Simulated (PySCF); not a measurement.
Isomers of C6H11NOSi.

All values: PBE0/pcSseg-1 (PySCF) at GFN2-xTB geometries, gas phase, one conformer each.

**Question.** Rank by the highest IAO charge on any atom, lowest value first.
A. `[CH3:1][O:2]/[C:3](=[CH:4]/[SiH2:5][CH3:6])[CH2:7][C:8]#[N:9]` with C1–O2–C3–C4 -3°, C3–C4–Si5–C6 -179°, O2–C3–C7–C8 -97°
B. `[CH3:1][CH2:2][Si@H:3]1[C:4](=[O:5])[CH:6]=[C:7]1[CH2:8][NH2:9]` with C1–C2–Si3–C4 -162°, C6–C7–C8–N9 142°, C7–C8–N9–H -67° and 174°
C. `[CH:1]#[C:2][C@@H:3]([CH3:4])[N:5]([CH3:6])[C:7](=[O:8])[SiH3:9]` with C2–C3–N5–C6 -60°, C3–N5–C7–O8 -2°
D. `[H]/[N:2]=[CH:3]\[CH2:4][SiH2:5][O:6][C@:7]12[CH2:8][C@H:9]1[CH2:10]2` with N2–C3–C4–Si5 98°, C3–C4–Si5–O6 63°, C4–Si5–O6–C7 -177°, Si5–O6–C7–C8 129°
E. `[CH:1]1=[CH:2][Si@H:3]([NH:4][CH:5]2[CH2:6][CH2:7]2)[O:8][CH2:9]1` with C2–Si3–N4–C5 91°, Si3–N4–C5–C6 105°
F. `[CH3:1]/[CH:2]=[C:3](\[C:4]#[N:5])[O:6][SiH2:7][CH2:8][CH3:9]` with C2–C3–O6–Si7 2°, C3–O6–Si7–C8 178°, O6–Si7–C8–C9 -177°

**Answer.** C (+0.545 e), A (+0.764 e), B (+0.798 e), F (+0.997 e), D (+1.023 e), E (+1.234 e).

**Question.** Rank by LUMO energy, lowest first.
A. `[CH:1]1=[CH:2][Si@H:3]([NH:4][CH:5]2[CH2:6][CH2:7]2)[O:8][CH2:9]1` with C2–Si3–N4–C5 91°, Si3–N4–C5–C6 105°
B. `[H]/[N:6]=[CH:5]/[C@H:4]([C:2]([CH3:1])=[O:3])[C@@H:7]1[CH2:8][SiH2:9]1` with C1–C2–C4–C5 36°, C2–C4–C5–N6 -112°, C2–C4–C7–C8 133°
C. `[CH:1]#[C:2][C@@H:3]([CH2:4][CH3:5])[NH:6][C:7](=[O:8])[SiH3:9]` with C2–C3–C4–C5 -175°, C2–C3–N6–C7 121°, C3–N6–C7–O8 0°
D. `[CH3:1]/[CH:2]=[C:3](\[C:4]#[N:5])[O:6][SiH2:7][CH2:8][CH3:9]` with C2–C3–O6–Si7 2°, C3–O6–Si7–C8 178°, O6–Si7–C8–C9 -177°
E. `[CH2:1]=[N:2][C@@H:3]1[CH2:4][SiH2:5][C:6](=[CH2:7])[CH2:8][O:9]1` with C1–N2–C3–C4 116°, N2–C3–C4–Si5 179°, C3–C4–Si5–C6 34°, C4–Si5–C6–C7 150°, Si5–C6–C8–O9 46°
F. `[CH3:1][CH2:2][Si@H:3]1[C:4](=[O:5])[CH:6]=[C:7]1[CH2:8][NH2:9]` with C1–C2–Si3–C4 -162°, C6–C7–C8–N9 142°, C7–C8–N9–H -67° and 174°

**Answer.** F (-1.40 eV), D (-1.03 eV), B (-0.71 eV), E (-0.41 eV), C (-0.20 eV), A (0.04 eV).

**Question.** Rank by HOMO–LUMO gap, highest first.
A. `[H]/[N:6]=[CH:5]/[C@H:4]([C:2]([CH3:1])=[O:3])[C@@H:7]1[CH2:8][SiH2:9]1` with C1–C2–C4–C5 36°, C2–C4–C5–N6 -112°, C2–C4–C7–C8 133°
B. `[CH3:1][CH2:2][Si@H:3]1[C:4](=[O:5])[CH:6]=[C:7]1[CH2:8][NH2:9]` with C1–C2–Si3–C4 -162°, C6–C7–C8–N9 142°, C7–C8–N9–H -67° and 174°
C. `[CH:1]1=[CH:2][Si@H:3]([NH:4][CH:5]2[CH2:6][CH2:7]2)[O:8][CH2:9]1` with C2–Si3–N4–C5 91°, Si3–N4–C5–C6 105°
D. `[CH:1]#[C:2][C@@H:3]([CH3:4])[N:5]([CH3:6])[C:7](=[O:8])[SiH3:9]` with C2–C3–N5–C6 -60°, C3–N5–C7–O8 -2°
E. `[H]/[N:2]=[CH:3]\[CH2:4][SiH2:5][O:6][C@:7]12[CH2:8][C@H:9]1[CH2:10]2` with N2–C3–C4–Si5 98°, C3–C4–Si5–O6 63°, C4–Si5–O6–C7 -177°, Si5–O6–C7–C8 129°

**Answer.** D (6.77 eV), E (6.50 eV), C (6.35 eV), A (5.67 eV), B (4.89 eV).

All values together:

```tsv
SMILES	μ (D)	HOMO (eV)	LUMO (eV)	lowest IAO charge (e)	highest IAO charge (e)	lowest Hirshfeld charge (e)	highest Hirshfeld charge (e)
C1=C[Si@H](NC2CC2)OC1	0.75	-6.31	0.04	-0.678 (N)	+1.234 (Si)	-0.242 (N)	+0.429 (Si)
C=N[C@@H]1C[SiH2]C(=C)CO1	1.25	-7.27	-0.41	-0.553 (C)	+0.743 (Si)	-0.172 (C)	+0.334 (Si)
C#C[C@@H](C)N(C)C(=O)[SiH3]	3.54	-6.93	-0.16	-0.497 (O)	+0.545 (Si)	-0.281 (O)	+0.311 (Si)
C#C[C@@H](CC)NC(=O)[SiH3]	3.22	-7.03	-0.20	-0.489 (O)	+0.547 (Si)	-0.280 (O)	+0.316 (Si)
CC[Si@H]1C(=O)C=C1CN	4.69	-6.29	-1.40	-0.568 (N)	+0.798 (Si)	-0.257 (O)	+0.353 (Si)
[H]/N=C\C[SiH2]O[C@]12C[C@H]1C2	2.66	-6.71	-0.21	-0.594 (O)	+1.023 (Si)	-0.247 (N)	+0.413 (Si)
[H]/N=C/[C@H](C(C)=O)[C@@H]1C[SiH2]1	2.29	-6.39	-0.71	-0.532 (C)	+0.663 (Si)	-0.225 (N)	+0.300 (Si)
CCC[C@@]([SiH3])(C#N)C=O	2.56	-7.97	-1.43	-0.416 (C)	+0.639 (Si)	-0.221 (N)	+0.349 (Si)
CO/C(=C/[SiH2]C)CC#N	4.47	-7.15	-0.28	-0.711 (C)	+0.764 (Si)	-0.226 (N)	+0.333 (Si)
C/C=C(\C#N)O[SiH2]CC	4.28	-7.27	-1.03	-0.575 (O)	+0.997 (Si)	-0.206 (N)	+0.406 (Si)
C/C(CC(N)=O)=C1/C[SiH2]1	3.65	-6.91	-0.52	-0.534 (C)	+0.642 (Si)	-0.301 (O)	+0.308 (Si)
C#CCN(C)[Si@@H](O)C=C	1.94	-6.67	-0.36	-0.790 (O)	+1.228 (Si)	-0.299 (O)	+0.425 (Si)
```

Conformers: `[CH:1]1=[CH:2][Si@H:3]([NH:4][CH:5]2[CH2:6][CH2:7]2)[O:8][CH2:9]1` with C2–Si3–N4–C5 91°, Si3–N4–C5–C6 105°; `[CH2:1]=[N:2][C@@H:3]1[CH2:4][SiH2:5][C:6](=[CH2:7])[CH2:8][O:9]1` with C1–N2–C3–C4 116°, N2–C3–C4–Si5 179°, C3–C4–Si5–C6 34°, C4–Si5–C6–C7 150°, Si5–C6–C8–O9 46°; `[CH:1]#[C:2][C@@H:3]([CH3:4])[N:5]([CH3:6])[C:7](=[O:8])[SiH3:9]` with C2–C3–N5–C6 -60°, C3–N5–C7–O8 -2°; `[CH:1]#[C:2][C@@H:3]([CH2:4][CH3:5])[NH:6][C:7](=[O:8])[SiH3:9]` with C2–C3–C4–C5 -175°, C2–C3–N6–C7 121°, C3–N6–C7–O8 0°; `[CH3:1][CH2:2][Si@H:3]1[C:4](=[O:5])[CH:6]=[C:7]1[CH2:8][NH2:9]` with C1–C2–Si3–C4 -162°, C6–C7–C8–N9 142°, C7–C8–N9–H -67° and 174°; `[H]/[N:2]=[CH:3]\[CH2:4][SiH2:5][O:6][C@:7]12[CH2:8][C@H:9]1[CH2:10]2` with N2–C3–C4–Si5 98°, C3–C4–Si5–O6 63°, C4–Si5–O6–C7 -177°, Si5–O6–C7–C8 129°; `[H]/[N:6]=[CH:5]/[C@H:4]([C:2]([CH3:1])=[O:3])[C@@H:7]1[CH2:8][SiH2:9]1` with C1–C2–C4–C5 36°, C2–C4–C5–N6 -112°, C2–C4–C7–C8 133°; `[CH3:1][CH2:2][CH2:3][C@@:4]([SiH3:5])([C:6]#[N:7])[CH:8]=[O:9]` with C1–C2–C3–C4 180°, C2–C3–C4–Si5 -176°, C3–C4–C8–O9 28°; `[CH3:1][O:2]/[C:3](=[CH:4]/[SiH2:5][CH3:6])[CH2:7][C:8]#[N:9]` with C1–O2–C3–C4 -3°, C3–C4–Si5–C6 -179°, O2–C3–C7–C8 -97°; `[CH3:1]/[CH:2]=[C:3](\[C:4]#[N:5])[O:6][SiH2:7][CH2:8][CH3:9]` with C2–C3–O6–Si7 2°, C3–O6–Si7–C8 178°, O6–Si7–C8–C9 -177°; `[CH3:1]/[C:2]([CH2:3][C:4]([NH2:5])=[O:6])=[C:7]1/[CH2:8][SiH2:9]1` with C1–C2–C3–C4 77°, C2–C3–C4–N5 65°, C3–C4–N5–H -7° and -176°; `[CH:1]#[C:2][CH2:3][N:4]([CH3:5])[Si@@H:6]([OH:7])[CH:8]=[CH2:9]` with C2–C3–N4–C5 -66°, C3–N4–Si6–O7 43°, N4–Si6–O7–H 68°, N4–Si6–C8–C9 -135°.

Run times: 12 timed runs behind this (PBE0/pcSseg-1 NMR shielding; inputs of 20 atoms) took 46 s to 1.7 min of wall time each (median 82 s), on one thread of various Arm Neoverse processors. The hosts were shared with other jobs, which can slow a run.
